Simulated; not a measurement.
Reactions of `C[CH2][InH][F]`.

Computed with an electronic-structure code on PBE0-D4/def2-TZVP structures; ΔE is electronic, products minus reactants. CBS: MP2 limit from def2 TZ/QZ plus the TZ coupled-cluster correction, frozen cores. Double bonds are as drawn, so ΔE can hold a change between cis and trans. DFT in def2-TZVPP. Elements past krypton have def2 core potentials. For Br, In, Te outer-core shells are correlated without core-valence functions, which leaves a few kJ/mol of doubt a bond. Scalar relativity is left out up to krypton. One conformer a species, not always the lowest.

| reaction | CCSD/CBS(def2) (eV) | r2SCAN-D4 (eV) | ωB97M-V (eV) | PBE0-D4 (eV) | CCSD(T)/CBS(def2) (eV) |
| --- | --- | --- | --- | --- | --- |
| `C[CH2][InH][F]` + `FC1=C[SiH2]1` → `[F][InH][F]` + `CCC1=C[SiH2]1` | -1.50 | -1.43 | -1.42 | -1.39 | -1.49 |
| `C[CH2][InH][F]` + `CC(C)OB(N)N` → `CC(C)[O][InH][F]` + `CCB(N)N` | 0.65 | 0.65 | 0.69 | 0.68 | 0.62 |
| `C[CH2][InH][F]` + `Cl[Si]1(Br)CC1` → `C[CH2][In]([F])[Cl]` + `Br[SiH]1CC1` | -0.35 | -0.31 | -0.28 | -0.30 | -0.34 |
| `C[CH2][InH][F]` + `O[SiH2]/C=C\[SiH](O)O` → `C[CH2][InH][OH]` + `O[SiH2]/C=C\[SiH](O)F` | -0.08 | -0.04 | -0.06 | -0.03 | -0.09 |
| `C[CH2][InH][F]` + `O[SiH2]C[SiH2]O` → `C[CH2][InH2]` + `O[SiH2]C[SiH](O)F` | -0.76 | -0.75 | -0.82 | -0.77 | -0.74 |
| `C[CH2][InH][F]` + `CC(C)[NH][AlH2]` → `CC(C)[NH][InH][F]` + `C[CH2][AlH2]` | 0.78 | 0.82 | 0.80 | 0.80 | 0.77 |
| `C[CH2][InH][F]` + `CC(C)Br` → `C[CH2][InH][CH](C)C` + `FBr` | 3.53 | 3.53 | 3.40 | 3.40 | 3.48 |
| `C[CH2][InH][F]` + H₂Te → `CC[TeH]` + `[F][InH2]` | 0.17 | 0.17 | 0.16 | 0.15 | 0.16 |
| `C[CH2][InH][F]` + `N[SiH2]C(N)[SiH3]` → `C[CH2][InH][NH2]` + `N[SiH2]C(F)[SiH3]` | 0.91 | 0.93 | 0.89 | 0.93 | 0.91 |
| `C[CH2][InH][F]` + `OC(O)CF` → `C[CH2][In]([F])[F]` + `CC(O)O` | -1.60 | -1.55 | -1.49 | -1.49 | -1.62 |

Largest T1 diagnostic: 0.017, for `[F][InH][F]`.

Wall-clock times of runs on species here (2 to 19 atoms): PBE0-D4/def2-TZVPP single point (31 runs), 0.25 to 12 s each on 2 to 4 threads, plus one NVIDIA H100 GPU for 9 of the runs; PBE0-D4/def2-TZVP vibrational analysis (17 runs), 1.5 s to 4.3 min each on 2 to 4 threads. They ran on various AMD EPYC, Arm Neoverse and Intel Xeon processors (where recorded). Some hosts and some GPUs were shared, and the program was a development build.
